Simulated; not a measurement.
Po XXXVI, 49 electrons, occupied as [Kr] 4d10 4f3. All-electron calculation, Dirac Kohn-Sham, PBE, spin-unpolarised, spherical densities, finite nucleus; open shells fill j = l - 1/2 first; Fermi nuclear charge, rms radius 5.5628 fm. Program: a radial shooting solver on a logarithmic mesh with Libxc functionals.

Normalised radial functions P(r) = r R(r) (large component), r in bohr:

r           4p1/2    4d3/2
0.002254   0.0773   0.0006
0.002562   0.0889   0.0009
0.002888   0.1015   0.0011
0.003256   0.1161   0.0015
0.003672   0.1330   0.0020
0.00414    0.1525   0.0026
0.004668   0.1749   0.0035
0.005263   0.2007   0.0047
0.005934   0.2303   0.0062
0.006744   0.2664   0.0085
0.007604   0.3049   0.0114
0.008573   0.3481   0.0152
0.009666   0.3962   0.0203
0.0109     0.4489   0.0271
0.01229    0.5058   0.0361
0.01385    0.5660   0.0480
0.01562    0.6278   0.0635
0.01775    0.6929   0.0853
0.02002    0.7496   0.1119
0.02257    0.7976   0.1458
0.02545    0.8313   0.1887
0.02869    0.8441   0.2420
0.03235    0.8284   0.3075
0.03648    0.7764   0.3861
0.04113    0.6809   0.4783
0.04674    0.5250   0.5910
0.0527     0.3261   0.7073
0.05942    0.0800   0.8290
0.067     -0.2024   0.9478
0.07554   -0.5013   1.0526
0.08517   -0.7880   1.1283
0.09603   -1.0261   1.1576
0.1083    -1.1751   1.1218
0.1231    -1.1924   0.9926
0.1387    -1.0462   0.7739
0.1564    -0.7344   0.4592
0.1764    -0.2753   0.0605
0.1989     0.2833  -0.3945
0.2242     0.8688  -0.8630
0.2528     1.3957  -1.2926
0.285      1.7834  -1.6291
0.324      1.9803  -1.8355
0.3653     1.9452  -1.8617
0.4118     1.7271  -1.7318
0.4643     1.3899  -1.4796
0.5236     1.0117  -1.1583
0.5903     0.6626  -0.8264
0.6656     0.3873  -0.5334
0.7504     0.1999  -0.3083
0.8529     0.0847  -0.1499
0.9616     0.0323  -0.0660
1.084      0.0103  -0.0248
1.222      0.0027  -0.0078

4p1/2: eigenvalue -2047.6 eV, 2 radial nodes at r = 0.0616, 0.187 bohr, <r> = 0.350 bohr, 90 % of the charge inside 0.503 bohr. 4d3/2: eigenvalue -1681.3 eV, 1 radial node at r = 0.179 bohr, <r> = 0.369 bohr, 90 % of the charge inside 0.541 bohr.

Timing: the calculation behind this took 0.12 s of wall time on one thread (processor not recorded).
